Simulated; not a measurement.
W4+, configuration [Kr] 4d10 4f14 5s2 5p5 5d2 6d1 (not the ground configuration).

All-electron calculation, Dirac Kohn-Sham, PBE, spin-unpolarised, spherical densities, point nucleus; open shells fill j = l - 1/2 first. Program: a radial shooting solver on a logarithmic mesh with Libxc functionals.

Energy parts (eV):
total: -439744.06
kinetic: 495590.02
electron-nucleus: -1094895.76
Hartree: 168359.58
exchange-correlation: -8797.91

Orbitals (lengths in bohr, moments of r in powers of bohr):
[
 {"orbital": "1s1/2", "occ.": "2", "eigenvalue (eV)": "-69454.47", "<r^4>": "5.815e-07", "small-component weight": "7.79e-02"},
 {"orbital": "2s1/2", "occ.": "2", "eigenvalue (eV)": "-12023.87", "<r^4>": "0.00008702", "small-component weight": "1.77e-02"},
 {"orbital": "2p1/2", "occ.": "2", "eigenvalue (eV)": "-11499.26", "<r^4>": "0.00005244", "small-component weight": "1.77e-02"},
 {"orbital": "2p3/2", "occ.": "4", "eigenvalue (eV)": "-10146.32", "<r^4>": "0.00007641", "small-component weight": "1.60e-02"},
 {"orbital": "3s1/2", "occ.": "2", "eigenvalue (eV)": "-2810.077", "<r^4>": "0.003216", "small-component weight": "5.81e-03"},
 {"orbital": "3p1/2", "occ.": "2", "eigenvalue (eV)": "-2576.726", "<r^4>": "0.002840", "small-component weight": "5.75e-03"},
 {"orbital": "3p3/2", "occ.": "4", "eigenvalue (eV)": "-2284.145", "<r^4>": "0.003753", "small-component weight": "5.26e-03"},
 {"orbital": "3d3/2", "occ.": "4", "eigenvalue (eV)": "-1891.840", "<r^4>": "0.002548", "small-component weight": "5.14e-03"},
 {"orbital": "3d5/2", "occ.": "6", "eigenvalue (eV)": "-1828.217", "<r^4>": "0.002774", "small-component weight": "5.01e-03"},
 {"orbital": "4s1/2", "occ.": "2", "eigenvalue (eV)": "-622.1385", "<r^4>": "0.07569", "small-component weight": "1.91e-03"},
 {"orbital": "4p1/2", "occ.": "2", "eigenvalue (eV)": "-525.3962", "<r^4>": "0.08278", "small-component weight": "1.82e-03"},
 {"orbital": "4p3/2", "occ.": "4", "eigenvalue (eV)": "-457.6176", "<r^4>": "0.1095", "small-component weight": "1.63e-03"},
 {"orbital": "4d3/2", "occ.": "4", "eigenvalue (eV)": "-298.8718", "<r^4>": "0.1407", "small-component weight": "1.44e-03"},
 {"orbital": "4d5/2", "occ.": "6", "eigenvalue (eV)": "-286.3825", "<r^4>": "0.1537", "small-component weight": "1.39e-03"},
 {"orbital": "5s1/2", "occ.": "2", "eigenvalue (eV)": "-130.8437", "<r^4>": "2.217", "small-component weight": "4.42e-04"},
 {"orbital": "5p1/2", "occ.": "2", "eigenvalue (eV)": "-101.4721", "<r^4>": "3.211", "small-component weight": "3.72e-04"},
 {"orbital": "5p3/2", "occ.": "3", "eigenvalue (eV)": "-90.8793", "<r^4>": "4.292", "small-component weight": "3.26e-04"},
 {"orbital": "4f5/2", "occ.": "6", "eigenvalue (eV)": "-87.6255", "<r^4>": "0.4413", "small-component weight": "9.89e-04"},
 {"orbital": "4f7/2", "occ.": "8", "eigenvalue (eV)": "-85.3686", "<r^4>": "0.4703", "small-component weight": "9.68e-04"},
 {"orbital": "5d3/2", "occ.": "2", "eigenvalue (eV)": "-50.8151", "<r^4>": "12.50", "small-component weight": "1.99e-04"},
 {"orbital": "5d5/2", "occ.": "0", "eigenvalue (eV)": "-49.5890", "<r^4>": "13.59", "small-component weight": "1.92e-04"},
 {"orbital": "6d3/2", "occ.": "1", "eigenvalue (eV)": "-22.0996", "<r^4>": "318.3", "small-component weight": "5.23e-05"},
 {"orbital": "6d5/2", "occ.": "0", "eigenvalue (eV)": "-21.8300", "<r^4>": "333.6", "small-component weight": "5.15e-05"}
]

The highest occupied level is 6d3/2 at -22.100 eV. The configuration is held as typed, so some empty levels lie below it. Summed over all electrons, <r^2> = 43.45 bohr^2, which gives a Langevin (diamagnetic) susceptibility term of -34.4 x 10^-6 cm^3/mol.

The calculation behind this needed 0.26 s of wall time on one thread (processor not recorded).
